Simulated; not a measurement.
# Reading a saddle point

A first-order saddle point of CH7FGeO, closed shell, PBE0-D4/def2-TZVP, with one imaginary mode of 345i cm⁻¹:

Ge1  (-0.651, 0.051, -0.175)
F2  (0.405, -1.742, -0.156)
H3  (-1.883, -0.867, -0.196)
H4  (-1.125, 1.363, -0.885)
C5  (0.201, 0.559, 1.483)
H6  (0.848, -1.086, -1.230)
O7  (0.729, -0.122, -1.658)
H8  (-0.393, 1.324, 1.986)
H9  (0.324, -0.312, 2.122)
H10  (1.183, 0.977, 1.256)
H11  (0.363, -0.146, -2.547)
(Å)

Program: an electronic-structure code. Basis: def2-TZVPP and def2-QZVPP. Cores are frozen in the correlated methods. Filled d shells of the heavier atoms are correlated. The def2 sets are not built for correlating such inner shells, so the correlated values are less sure here. Extrapolation: Hartree–Fock as exp(−7.88 √X), correlation as X^−2.97.

Q: Which contacts change along the imaginary mode, and what lies on either side? (A judgement: the text doesn't fix the answer.)

A: The calculation gives: The step is CH₅FGe ([CH3][GeH2][F]) + H₂O → CH₆GeO ([CH3][GeH2][OH]) + HF, with the molecules in contact on both sides. Shortening one way: Ge1–O7, F2–H6; lengthening the same way: Ge1–F2, H6–O7.
| pair | one side (Å) | saddle (Å) | other side (Å) |
| --- | --- | --- | --- |
| Ge1–O7 | 3.44 | 2.03 | 1.81 |
| F2–H6 | 1.93 | 1.33 | 0.95 |
| Ge1–F2 | 1.77 | 2.08 | 3.59 |
| H6–O7 | 0.97 | 1.06 | 1.61 |

Q: Which side is lower, and how far does the saddle lie above each? (To be estimated.)

A: By the calculation: The side with Ge1–F2, H6–O7 short is lower by 13.5 kJ/mol; the saddle lies 115.1 kJ/mol above it and 101.6 kJ/mol above the other (CCSD(T) at an estimated basis limit (MP2 extrapolated from triple and quadruple zeta, plus CCSD(T) − MP2 in triple zeta); electronic energies).

No T1 diagnostic of these runs exceeds 0.012.

The step is the kind of ligand exchange by which a precursor binds to a hydroxyl group, or is hydrolysed, in atomic layer deposition of oxides.

Labels in which every atom is bracketed show which atoms are joined, not bond orders.

For scale, one of the runs: CCSD(T)/def2-TZVPP, 239 basis functions, launched by `dft run in.yaml --threads 8 --pin off --events-out ev --progress --plain --max-ram 19148MiB`. Hardware: 8 CPU threads of an Intel Xeon 6975P-C, shared host. Wall time 22 s; peak host memory 5.2 GiB.
